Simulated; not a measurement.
Hs3+, 105 electrons, occupied as [Rn] 5f14 6d4 7s1 (the NIST ground configuration). Calculated with a radial shooting solver on a logarithmic mesh with Libxc functionals: Dirac Kohn-Sham, LDA (Slater exchange, Perdew-Wang correlation), spin-unpolarised, spherical densities, point nucleus; open shells are shared between the two j in proportion to 2j + 1.

Unscreened Slater integrals over Kohn-Sham orbitals (cm^-1). Large and small components are both included.

integral          value
F0(6d5/2,6d5/2)  106910
F2(6d5/2,6d5/2)   57579
F4(6d5/2,6d5/2)   38721
F0(6d5/2,7s1/2)   91733
G2(6d5/2,7s1/2)   34822
F0(6d5/2,6d3/2)  109730
F2(6d5/2,6d3/2)   58900
G2(6d5/2,6d3/2)   58646
G4(6d5/2,6d3/2)   39463
F0(6d5/2,6p3/2)  121400
F2(6d5/2,6p3/2)   60654
G1(6d5/2,6p3/2)   69594
G3(6d5/2,6p3/2)   43811
F0(7s1/2,7s1/2)   83362
F0(7s1/2,6d3/2)   93198
G2(7s1/2,6d3/2)   31551
F0(7s1/2,6p3/2)   98885
G1(7s1/2,6p3/2)   15605
F0(6d3/2,6d3/2)  112860
F2(6d3/2,6d3/2)   60713
F0(6d3/2,6p3/2)  126020
F2(6d3/2,6p3/2)   64745
G1(6d3/2,6p3/2)   77651
G3(6d3/2,6p3/2)   48764
F0(6p3/2,6p3/2)  146870
F2(6p3/2,6p3/2)   80623

Time and hardware: the run behind this took 0.18 s of wall time on one thread (processor not recorded).
